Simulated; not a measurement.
Correlation energies from several functionals, in hartree. Species: Ac2+ [Rn] 7s1; Hg2+ [Xe] 4f14 5d10; Cs4+ [Kr] 4d10 5s2 5p3. Method: non-relativistic Kohn-Sham, exchange-only LDA, spin-polarised, spherical densities, point nucleus; computed with a radial shooting solver on a logarithmic mesh with Libxc functionals. Every spin shell is full or empty, so the densities are truly spherical. Functionals are evaluated on that one density, not self-consistently.

| functional | Ac2+ | Hg2+ | Cs4+ |
|---|---|---|---|
| PW92 | -9.2103 | -8.2402 | -5.0559 |
| VWN5 | -9.2467 | -8.2739 | -5.0783 |
| Wigner | -4.6885 | -4.2431 | -2.6845 |
| Chachiyo | -9.1142 | -8.1508 | -4.9913 |
| PBEsol | -6.0795 | -5.4280 | -3.1765 |
| LYP | -4.7565 | -4.2856 | -2.6440 |
| P86 | -6.1128 | -5.4447 | -3.1868 |
| TPSS | -5.4307 | -4.8511 | -2.8070 |
| revTPSS | -5.4746 | -4.8897 | -2.8374 |

Timing: 3 timed runs behind this took 0.23 to 0.32 s of wall time each, on one thread (processor not recorded).
